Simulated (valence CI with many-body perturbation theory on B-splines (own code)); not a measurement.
Values are calculated unless marked as measured or tabulated.
## Db⁶⁴⁺: what the settings do

Method: relativistic CI+MBPT: five valence electrons over a frozen Dirac-Fock core [Kr], a basis of 6 s, 6 p, 5 d, 5 f, 1 g functions for each j, with the one-electron correlation potential Σ1 (screened to all orders), the two-electron term Σ2, the three-electron term Σ3, Breit, model QED; selected single and double excitations, second order for the rest, scaled by the run's own slope (own B-spline code, finite nucleus).

The last digits are not significant, and no measured levels were compared; by estimate large intervals hold to a few tenths of a per cent, small ones and those within an open d or f shell to about a per cent. The list stops below the first excitations out of the core. Only levels of the ground parity were solved; by the run's estimate the other parity begins above the list, which can be wrong where configurations are misplaced.

The reference run has the lowest level (4d3/2^4 4d5/2) J=5/2 and an ionisation energy of 4412.92 eV. Its largest variational space holds 9999 state functions.

Levels are named by their leading jj configuration (3d3/2^4 stands for four electrons in 3d with j = 3/2), which in mixed levels can hold well under half, so a name can repeat and another be missing. Letters in brackets count levels of one name in rising energy.

Changed runs:
A. natural orbitals for correlation on → off
B. logarithmic knot step 0.27 → 0.4
C. correlating orbitals by l 3 3 3 3 1 → 3 1 3 2 0
D. start configuration 4d5 → 4s5 (bad on purpose)

Excitation energies of the reference run in cm⁻¹, and shifts in cm⁻¹:

```tsv
Level	Reference	A	B	C
(4d3/2^3 4d5/2^2) J=5/2 [a]	842605	-622	-8.8	-445
(4d3/2^3 4d5/2^2) J=7/2 [a]	899846	-295	-8.5	+231
(4d3/2^3 4d5/2^2) J=3/2 [a]	909959	-143	-8.4	+179
(4d3/2^3 4d5/2^2) J=11/2	911067	-462	-7.9	+134
(4d3/2^3 4d5/2^2) J=9/2	938451	-148	-8.5	+644
(4d3/2^3 4d5/2^2) J=5/2 [b]	959379	+153	-8.7	+1015
(4d3/2^3 4d5/2^2) J=7/2 [b]	978941	+158	-8.3	+1031
(4d3/2^3 4d5/2^2) J=1/2	985736	+345	-8.9	+1225
(4d3/2^3 4d5/2^2) J=3/2 [b]	1079110	+1047	-7.4	+1617
(4d3/2^2 4d5/2^3) J=5/2 [a]	1734890	-883	-17	-519
(4d3/2^2 4d5/2^3) J=7/2	1783470	-655	-17	+148
(4d3/2^2 4d5/2^3) J=11/2	1789290	-844	-16	+19
Ionisation energy (eV)	4412.92	-0.21	-0.0078	-0.14
```

Run D: It gave no result: a shell was given more electrons than it holds. The program said: "a valence shell holds more than 4l+2 electrons".

Timing: 4 of the runs behind this took 37 to 49 s of wall time each, on one thread of Intel Xeon Platinum 8488C (Sapphire Rapids). The hosts were shared with other jobs, which can slow a run.
